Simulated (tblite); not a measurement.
C₆H₈O₂SSi.
Numbering: `[cH:1]1[cH:2][o:3][c:4]([C@@H:5]2[CH2:6][O:7][SiH2:8][S:9]2)[cH:10]1` (hydrogens: H11 on C1; H12 on C2; H13 on C5; H14, H15 on C6; H16, H17 on Si8; H18 on C10)

Computed with GFN2-xTB (tblite), gas phase: L-BFGS steps from a force-field or distance-geometry start until the largest atomic force falls under 0.01 eV/Å.

Step 4: E = -818.9229 eV
```
atom  x, y, z in Å  |  force x, y, z in eV/Å
C1      2.9814    0.4819   -0.0728    0.176  -0.006  -0.007
C2      2.1618    1.4112    0.4797   -0.035   0.013  -0.029
O3      0.8771    1.0310    0.3761   -0.202  -0.077   0.050
C4      0.8615   -0.1718   -0.2411    0.043  -0.061  -0.029
C5     -0.3796   -0.9379   -0.5571    0.130   0.087   0.180
C6     -1.3348   -0.1645   -1.4599    0.116  -0.065  -0.036
O7     -1.9684    0.8325   -0.7062    0.067   0.167  -0.508
Si8    -2.8124    0.1129    0.4720   -0.285  -0.417   0.193
S9     -1.3334   -1.3689    0.9679   -0.027  -0.030  -0.107
C10     2.1404   -0.5420   -0.5396   -0.093  -0.278  -0.088
H11     4.0456    0.5025   -0.1406    0.147   0.072   0.017
H12     2.4109    2.3420    0.9497   -0.263   0.029   0.028
H13    -0.0910   -1.8780   -1.0379    0.010   0.102   0.130
H14    -0.7708    0.2336   -2.3106   -0.192   0.348   0.155
H15    -2.1063   -0.8471   -1.8336    0.156  -0.108  -0.216
H16    -3.1497    0.9568    1.5652    0.104   0.412   0.229
H17    -3.9649   -0.5433   -0.1569    0.039  -0.027   0.118
H18     2.4240   -1.4446   -1.0304    0.111  -0.161  -0.081
```

Step 5: E = -818.9553 eV
```
atom  x, y, z in Å  |  force x, y, z in eV/Å
C1      2.9910    0.4782   -0.0766   -0.151   0.067   0.075
C2      2.1594    1.4022    0.4774    0.131  -0.044  -0.115
O3      0.8795    1.0210    0.3699   -0.293   0.072   0.189
C4      0.8626   -0.1790   -0.2389    0.149  -0.097  -0.095
C5     -0.3818   -0.9344   -0.5529    0.138   0.050   0.120
C6     -1.3379   -0.1564   -1.4582    0.200  -0.178  -0.120
O7     -1.9878    0.8329   -0.7149   -0.013  -0.006  -0.255
Si8    -2.8193    0.1070    0.4822   -0.017  -0.121   0.011
S9     -1.3461   -1.3710    0.9697    0.116  -0.054  -0.143
C10     2.1435   -0.5448   -0.5409   -0.035  -0.216  -0.035
H11     4.0561    0.5091   -0.1382    0.089   0.036  -0.001
H12     2.3866    2.3346    0.9468   -0.157   0.141   0.081
H13    -0.0800   -1.8751   -1.0284   -0.112   0.130   0.110
H14    -0.7820    0.2529   -2.3095   -0.115   0.325   0.199
H15    -2.0848   -0.8563   -1.8495    0.044  -0.068  -0.150
H16    -3.1382    0.9714    1.5646    0.086   0.405   0.242
H17    -3.9551   -0.5414   -0.1491   -0.210  -0.155   0.037
H18     2.4257   -1.4445   -1.0299    0.150  -0.286  -0.148
```

Step 6: E = -818.9787 eV
```
atom  x, y, z in Å  |  force x, y, z in eV/Å
C1      2.9938    0.4761   -0.0783    0.087  -0.005   0.024
C2      2.1592    1.3937    0.4732   -0.013   0.244   0.041
O3      0.8778    1.0138    0.3680   -0.168   0.070   0.190
C4      0.8657   -0.1856   -0.2382    0.100  -0.052  -0.069
C5     -0.3814   -0.9309   -0.5480    0.099   0.018   0.023
C6     -1.3377   -0.1533   -1.4585    0.168  -0.178  -0.124
O7     -2.0040    0.8318   -0.7248   -0.072  -0.190  -0.035
Si8    -2.8240    0.1023    0.4899    0.112   0.187  -0.053
S9     -1.3538   -1.3738    0.9688    0.195  -0.063  -0.132
C10     2.1464   -0.5492   -0.5417    0.023  -0.292  -0.073
H11     4.0662    0.5149   -0.1365   -0.169   0.005  -0.002
H12     2.3651    2.3315    0.9461   -0.079   0.083   0.044
H13    -0.0735   -1.8708   -1.0191   -0.168   0.084   0.064
H14    -0.7923    0.2738   -2.3057   -0.010   0.284   0.178
H15    -2.0670   -0.8645   -1.8645   -0.003  -0.034  -0.093
H16    -3.1274    0.9894    1.5676    0.107   0.288   0.121
H17    -3.9517   -0.5429   -0.1425   -0.341  -0.218   0.009
H18     2.4298   -1.4499   -1.0323    0.132  -0.230  -0.115
```

Step 7: E = -819.0015 eV
```
atom  x, y, z in Å  |  force x, y, z in eV/Å
C1      2.9994    0.4730   -0.0801   -0.237   0.056   0.077
C2      2.1568    1.3915    0.4709    0.032   0.030  -0.046
O3      0.8744    1.0072    0.3692    0.044   0.003   0.111
C4      0.8700   -0.1919   -0.2383    0.103   0.006  -0.015
C5     -0.3791   -0.9271   -0.5428    0.011  -0.007  -0.090
C6     -1.3348   -0.1537   -1.4605    0.064  -0.103  -0.089
O7     -2.0201    0.8270   -0.7362   -0.109  -0.328   0.153
Si8    -2.8277    0.1012    0.4975    0.109   0.357  -0.108
S9     -1.3572   -1.3777    0.9652    0.191  -0.030  -0.085
C10     2.1499   -0.5592   -0.5439    0.133  -0.054   0.028
H11     4.0722    0.5206   -0.1348   -0.206  -0.016  -0.013
H12     2.3428    2.3300    0.9462    0.018   0.134   0.060
H13    -0.0704   -1.8654   -1.0090   -0.169  -0.025  -0.011
H14    -0.8022    0.2999   -2.2987    0.111   0.213   0.120
H15    -2.0496   -0.8731   -1.8808   -0.009  -0.005  -0.045
H16    -3.1146    1.0122    1.5724    0.136   0.134  -0.038
H17    -3.9548   -0.5486   -0.1357   -0.321  -0.193   0.065
H18     2.4364   -1.4597   -1.0367    0.100  -0.170  -0.076
```

Problem. Estimate the geometry and energy of step 8. (The exact step hangs on the optimiser's Hessian estimate; all steps are aligned on step 7, rigid shifts and turns removed.)

Solution. E = -819.0191 eV, largest force 0.379 eV/Å
```
atom  x, y, z in Å  |  force x, y, z in eV/Å
C1      2.9976    0.4723   -0.0794   -0.038  -0.034   0.003
C2      2.1557    1.3899    0.4677   -0.086   0.180   0.095
O3      0.8725    1.0021    0.3724    0.169  -0.075   0.006
C4      0.8753   -0.1960   -0.2387    0.037  -0.010   0.013
C5     -0.3766   -0.9241   -0.5403   -0.025  -0.024  -0.153
C6     -1.3312   -0.1565   -1.4636   -0.023   0.003  -0.053
O7     -2.0322    0.8179   -0.7439   -0.098  -0.308   0.198
Si8    -2.8300    0.1054    0.5016    0.000   0.268  -0.102
S9     -1.3555   -1.3810    0.9603    0.102   0.045  -0.032
C10     2.1546   -0.5678   -0.5450    0.104   0.025   0.045
H11     4.0731    0.5244   -0.1339   -0.291  -0.021  -0.010
H12     2.3272    2.3324    0.9478    0.068   0.030  -0.002
H13    -0.0720   -1.8619   -1.0019   -0.127  -0.128  -0.082
H14    -0.8073    0.3236   -2.2908    0.180   0.129   0.071
H15    -2.0375   -0.8793   -1.8937    0.014   0.008  -0.031
H16    -3.1026    1.0323    1.5759    0.153   0.026  -0.150
H17    -3.9633   -0.5565   -0.1290   -0.189  -0.102   0.169
H18     2.4436   -1.4708   -1.0419    0.050  -0.010   0.016
```

The energy changes by -0.0177 eV. The first-order estimate −F·Δx gives -0.0255 eV and the mean of the old and new forces, exact on a quadratic surface, -0.0177 eV. The step makes an angle of 60° with the force vector and moves no atom by more than 0.025 Å.

The cost below is that of the whole relaxation. The run took 1.4 s of wall time on one thread of an Arm Neoverse N1, on a shared host.
